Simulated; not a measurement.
Atom: Pt, charge 0, multiplicity 3.

Property: singlet-triplet gap (E(singlet) - E(triplet); the singlet is one closed-shell determinant, which may describe it poorly; each state is the SCF solution reached for its spin; for the singlet the Hartree-Fock reference is unstable and T1 is 0.005), in kJ/mol. Correlated levels leave the core frozen; radicals and triplets are spin-unrestricted; no spin-orbit term is included. The frozen core is the preceding noble-gas configuration, with the filled d and f shells of earlier blocks. Past Kr the def2 sets carry scalar-relativistic core potentials. Basis-set limits of correlation are two-point, X^-3; Hartree-Fock from the larger set.

| level | program | singlet-triplet gap (kJ/mol) |
|---|---|---|
| HF/def2-TZVPPD | unnamed code | 99.4 |
| PBE/def2-TZVPD | unnamed code | 44.6 |
| wB97X-V/def2-TZVPD | unnamed code | 22.9 |
| B2PLYP/def2-TZVPD | unnamed code | 39.4 |

**Question.** Predict the CCSD(T)/CBS(def2-TZVPPD,def2-QZVPPD) result.

**Answer.** 31.2 kJ/mol, so B2PLYP/def2-TZVPD differs from it by 8.2 kJ/mol.
